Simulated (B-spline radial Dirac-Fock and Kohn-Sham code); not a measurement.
L2 emission of Ac

System: atomic actinium in the configuration [Rn] 6d2 7s1 (an excited configuration).

Input file task.json (cfg lists n, l and occupation; rrms is the nuclear radius in fm):

```json
{"items": [{
  "Z": 89,
  "q": 0,
  "cfg": [[1, 0, 2], [2, 0, 2], [2, 1, 6], [3, 0, 2], [3, 1, 6], [3, 2, 10], [4, 0, 2], [4, 1, 6], [4, 2, 10], [4, 3, 14], [5, 0, 2], [5, 1, 6], [5, 2, 10], [6, 0, 2], [6, 1, 6], [6, 2, 2], [7, 0, 1]],
  "A": 227,
  "rrms": 5.6697,
  "do": ["binding", "quiet", "decay"],
  "holes": ["K", "L1", "L2", "L3", "M1", "M2", "M3", "M4", "M5", "N1", "N2", "N3", "N4", "N5", "N6", "N7"]
}]}
```

Run with: `python xray_run.py task.json out`

Level of theory: independent-particle rates on relativistic LDA orbitals of the hole state (multipoles up to L = 3, Coulomb Auger matrix elements, transition energies from Dirac-Fock); an atomic code on a B-spline grid.

| line | multipole | energy (eV) | rate (s⁻¹) | share (%) |
| --- | --- | --- | --- | --- |
| Lη | E1 | 14072.7 | 1.13e+14 | 2.08 |
| L2-M3 | E2 | 15159.5 | 5.47e+12 | 0.100 |
| Lβ1 | E1 | 15710.4 | 4.19e+15 | 77.0 |
| Lγ5 | E1 | 17805.9 | 3.05e+13 | 0.561 |
| L2-N3 | E2 | 18152.0 | 1.61e+12 | 0.0296 |
| Lγ1 | E1 | 18401.2 | 9.16e+14 | 16.8 |
| L2-N6 | E2 | 18765.4 | 5.22e+12 | 0.0958 |
| L2-O1 | E1 | 18803.3 | 7.63e+12 | 0.140 |
| Lγ6 | E1 | 18997.6 | 1.67e+14 | 3.07 |
| L2-P1 | E1 | – | 1.56e+12 | 0.0286 |
| L2-P4 | E1 | 19084.3 | 2.98e+12 | 0.0547 |

The listed lines hold 100.0 % of the radiative rate. A dash stands for an energy that rests on an unreliable hole state. The radiative width is 3.58 eV in the length form and 3.67 eV in the velocity form; the two differ because the transition energies are not eigenvalue differences of the potential that gave the orbitals.

Values without a named source are computed, but for edge energies of neutral atoms, which are taken from tables.
